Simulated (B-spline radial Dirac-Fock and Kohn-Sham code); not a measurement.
# Ionisation of each subshell: Am¹⁴⁺

System: the Am¹⁴⁺ ion, configuration [Xe] 4f14 5d10 6s2 6p1; nuclear rms radius 5.9048 fm (A = 243).

These are calculated numbers from a radial B-spline solver; the model is multi-electron Dirac-Fock with separately optimised hole states, Breit and Lamb-shift corrections added in first order. Electron correlation is not included. Energies are counted from the vacuum level.

All terms are in eV, carry their sign (relaxation lowers the binding energy) and add up to the binding energy; ⟨r⟩ is the mean radius of the orbital in the initial state.

```
subshell  −ε (Koopmans)  relaxation    Breit      QED  binding energy  ⟨r⟩ (bohr)
       K       126163.5     -100.66  -537.10  -287.45        125238.3       0.013
      L1        24256.5      -57.43   -67.80   -48.55         24082.7       0.054
      L2        23399.9      -63.53  -112.27    -4.54         23219.6       0.043
      L3        18901.0      -56.77   -58.43    -6.49         18779.3       0.054
      M1         6465.8      -29.74   -13.60   -11.39          6411.0       0.140
      M2         6075.8      -31.44   -22.91    -1.40          6020.0       0.131
      M3         5020.1      -27.77   -11.12    -1.75          4979.4       0.150
      M4         4410.5      -31.58    -9.95     0.80          4369.7       0.130
      M5         4201.8      -30.39    -6.58     0.28          4165.1       0.135
      N1         1912.5      -11.03    -3.20    -3.05          1895.3       0.303
      N2         1733.6      -11.24    -5.49    -0.29          1716.6       0.301
      N3         1449.9       -9.44    -2.29    -0.40          1437.7       0.337
      N4         1165.8       -9.78    -1.73     0.25          1154.6       0.332
      N5         1113.8       -9.26    -0.91     0.13          1103.8       0.343
      N6          739.0      -10.20    -0.08     0.24           729.0       0.330
      N7          725.3       -9.93     0.28     0.19           715.8       0.335
      O1          634.7       -2.47    -0.77    -0.78           630.7       0.624
      O2          559.7       -2.38    -1.28    -0.04           556.0       0.645
      O3          487.8       -1.84    -0.47    -0.07           485.4       0.714
      O4          372.3       -1.61    -0.27     0.08           370.5       0.772
      O5          360.9       -1.47    -0.10     0.05           359.3       0.795
      P1          268.3       -0.35    -0.23    -0.23           267.5       1.201
    P2,3          229.6       -0.22    -0.22    -0.02           229.1       1.377
```

For the deepest level, K (1s), the Breit terms make up -0.429 % of the binding energy, QED -0.230 % and orbital relaxation -0.080 %.

Spin-orbit splittings: 2p 4440.3 eV, 3p 1040.6 eV, 3d 204.6 eV, 4p 278.9 eV, 4d 50.78 eV, 4f 13.16 eV, 5p 70.59 eV, 5d 11.18 eV.

Going to the tabulated ground configuration of the next ion removes an electron from P2,3 (6p), computed at 229.1 eV. NIST lists 242 ± 3 eV as the ionisation energy of this species (theoretical), +12.85 eV from the computed value. Where a p, d or f shell is open in either ion the computed value averages over both j values and all terms, while the table refers to the lowest levels; that difference holds spin-orbit splitting (largest in heavy or highly charged ions), term energies where several electrons share open shells, and correlation, and it can reach 10 % or more.
